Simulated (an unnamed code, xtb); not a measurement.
Molecule: CH2N (charge 0, doublet). 
Structure (B3LYP-D3(BJ)/def2-TZVP (unnamed code) minimum search):
SMILES: [CH2][N]
```xyz
4

C     -0.0120     0.0143    -0.5005
N      0.0177    -0.0210     0.7362
H      0.8654     0.3150    -1.0886
H     -0.9171    -0.2537    -1.0620
```
Charge 0, spin multiplicity 2.

Harmonic wavenumbers from GFN2-xTB (xtb, at its own minimum), cm⁻¹: 851, 938, 1295, 1853, 2779, 2845.

Q: Give the harmonic wavenumbers at B3LYP-D3(BJ)/def2-TZVP (unnamed code, finite differences of forces, unscaled).

A: 935, 995, 1379, 1725, 2963, 3017 cm⁻¹. Zero-point energy 15.7 kcal/mol.

Q: From these and the geometry, give the ideal-gas thermochemistry at 298.15 K and 1 atm (rigid rotor, harmonic oscillator).

A: Point group C2v, rotational symmetry number 2. Rotational constants 286.4, 39.52, 34.73 GHz. S(trans) 35.93, S(rot) 15.98, S(vib) 0.24, S(elec, spin only) 1.38, S 53.5 cal/(mol K). H(298) - H(0) 2.43 kcal/mol; G - E(el) 2.2 kcal/mol.
